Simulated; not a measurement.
Reactions of H$_{4}$OSn (`[OH][SnH3]`).

Gas-phase electronic energies from the program, PBE0-D4/def2-TZVP geometries. CCSD(T)/CBS adds triple-zeta CCSD(T) − MP2 to the extrapolated MP2 energy (def2 sets, frozen cores). This one scheme is used for every species. Functionals use def2-TZVPP. No spin–orbit coupling; open shells (•) take unrestricted orbitals. Elements past krypton have def2 core potentials. For Br, Sn outer-core shells are correlated without core-valence functions, which leaves a few kJ/mol of doubt a bond. Scalar relativity is left out up to krypton. One conformer a species, not always the lowest.

| reaction | B2PLYP (kcal/mol) | CCSD/CBS(def2) (kcal/mol) | ωB97X-V (kcal/mol) | HF/CBS(def2) (kcal/mol) |
| --- | --- | --- | --- | --- |
| `[OH][SnH3]` + `FCS` → `FC[S][SnH3]` + H₂O | -9.0 | -11.0 | -9.3 | -7.8 |
| `[OH][SnH3]` + `O=CO` → `O=C[O][SnH3]` + H₂O | -6.8 | -8.3 | -7.2 | -5.6 |
| `[OH][SnH3]` + `OC/C=C/Br` → `O[CH2][SnH2][OH]` + `C=CBr` | 1.5 | 0.3 | 2.1 | 2.9 |
| `[OH][SnH3]` + `CSS` → `CS[S][SnH3]` + H₂O | -9.9 | -12.0 | -9.9 | -8.1 |
| `[OH][SnH3]` + `C#CN` → `C#C[NH][SnH3]` + H₂O | 2.7 | 1.3 | 2.7 | 3.5 |
| `[OH][SnH3]` + H₂S → `[SH][SnH3]` + H₂O | -9.8 | -11.3 | -9.8 | -9.8 |
| `[OH][SnH3]` + `C=C=C(O)[SiH2]O` → `O[SiH2][SnH2][OH]` + `C=C=CO` | -0.6 | -1.4 | -0.5 | 0.6 |
| `[OH][SnH3]` → `[OH]`• + `[SnH3]`• | 91.9 | 94.3 | 94.4 | 59.7 |
| `[OH][SnH3]` + `CBCl` → `ClB[CH2][SnH3]` + H₂O | 3.8 | 1.2 | 3.7 | 7.2 |
| `[OH][SnH3]` + `C=C=C(C)F` → `C=C=[C](F)[SnH3]` + CH₃OH | 25.6 | 25.9 | 25.3 | 26.3 |

(1) Give the CCSD(T)/CBS values in the same order. (Estimate.)

Largest T1 diagnostic: 0.017, for `O=C[O][SnH3]`.

## Answers

(1) The calculation gave: -11.4, -8.9, 0.3, -12.7, 1.0, -11.3, -1.2, 97.2, 0.6, 25.6 kcal/mol.

Wall-clock times of runs on species here (2 to 12 atoms): PBE0-D4/def2-TZVPP single point (25 runs), 0.2 to 5.5 s each; PBE0-D4/def2-TZVP vibrational analysis (20 runs), 0.8 s to 2.9 min each. They ran on 2 to 4 threads of various AMD EPYC, Arm Neoverse and Intel Xeon processors (where recorded). Some hosts were shared, so the times are rough. The program was a development build.
